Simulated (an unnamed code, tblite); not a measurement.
Cost and result up the ladder for BeMe(vinyl) (C3H6Be) (10 atoms). The state is a singlet with charge 0. Geometry: PBE0-D4/def2-TZVP.

```xyz
10

Be    0.357    0.034   -0.373
C     0.896   -0.902   -1.658
H     0.082   -1.175   -2.339
H     1.359   -1.837   -1.323
H     1.646   -0.375   -2.258
C    -0.189    0.960    0.913
C    -1.175    0.569    1.726
H     0.239    1.937    1.146
H    -1.688   -0.383    1.605
H    -1.528    1.172    2.562
```

The unnamed code on 4 threads of Intel Xeon on a shared host; xTB runs through tblite. Times are rough, summed over both states, and most runs start from the orbitals of an earlier one. PBE0-D4/def2-TZVP serves as the yardstick here, not as an exact answer. The other state is a doublet.

The xTB rows come from tblite.

Raw xTB energies of ions are shifted by several eV.

| level | functions | wall time | vertical IE (eV) | difference from PBE0-D4/def2-TZVP (eV) |
| --- | --- | --- | --- | --- |
| GFN2-xTB | 22 | - | 13.01 | 2.99 |
| GFN1-xTB | 28 | - | 14.36 | 4.34 |
| PBE-D4/def2-TZVP | 148 | 11 s | 9.78 | -0.24 |
| PBE0-D4/def2-TZVP | 148 | 15 s | 10.02 | 0.00 |
| r2SCAN-D4/def2-TZVP (with forces) | 148 | 17 s | 9.82 | -0.20 |
